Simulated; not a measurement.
Te50+, 2 electrons, occupied as 1s1.75 2p0.25 (fractional occupations, a model configuration). All-electron calculation, scalar-relativistic Kohn-Sham, exchange-only LDA, spin-polarised, spherical densities, point nucleus; open shells are filled with parallel spins first (spin-orbit coupling, left out, can overturn this in heavy ions). Program: a radial shooting solver on a logarithmic mesh with Libxc functionals.

Normalised radial functions P(r) = r R(r), r in bohr:

r,1s down,2s up,2p up
0.001875,1.5304,0.5572,0.0191
0.002272,1.7907,0.6509,0.0268
0.002731,2.0730,0.7519,0.0370
0.003309,2.4027,0.8690,0.0519
0.004009,2.7673,0.9969,0.0727
0.004819,3.1458,1.1274,0.1002
0.005839,3.5635,1.2676,0.1397
0.007075,3.9919,1.4050,0.1941
0.008505,4.3946,1.5244,0.2647
0.01031,4.7812,1.6221,0.3637
0.01249,5.1005,1.6733,0.4955
0.01501,5.3068,1.6565,0.6598
0.01819,5.3777,1.5438,0.8783
0.02204,5.2641,1.3057,1.1504
0.02649,4.9591,0.9376,1.4624
0.03209,4.4349,0.3963,1.8343
0.03889,3.7317,-0.2945,2.2337
0.04674,2.9515,-1.0550,2.6085
0.05664,2.1181,-1.8685,2.9388
0.06862,1.3652,-2.5804,3.1407
0.08315,0.7726,-3.0511,3.1482
0.09995,0.3863,-3.1694,2.9340
0.1211,0.1557,-2.9074,2.4865
0.1467,0.0499,-2.3224,1.8809
0.1764,0.0129,-1.6173,1.2652
0.2137,0.0023,-0.9285,0.7109
0.259,0.0003,-0.4306,0.3268
0.3113,0.0000,-0.1625,0.1236
0.3771,0.0000,-0.0437,0.0336

1s down: eigenvalue -36988 eV, 0 radial nodes, <r> = 0.0276 bohr, 90 % of the charge inside 0.0496 bohr. 2s up (empty): eigenvalue -9156.7 eV, 1 radial node at r = 0.0360 bohr, <r> = 0.112 bohr, 90 % of the charge inside 0.171 bohr. 2p up: eigenvalue -8843.0 eV, 0 radial nodes, <r> = 0.0958 bohr, 90 % of the charge inside 0.154 bohr.

Run time: the calculation behind this took 0.07 s on one thread of Arm Neoverse N1. The host was shared, so the time is rough.
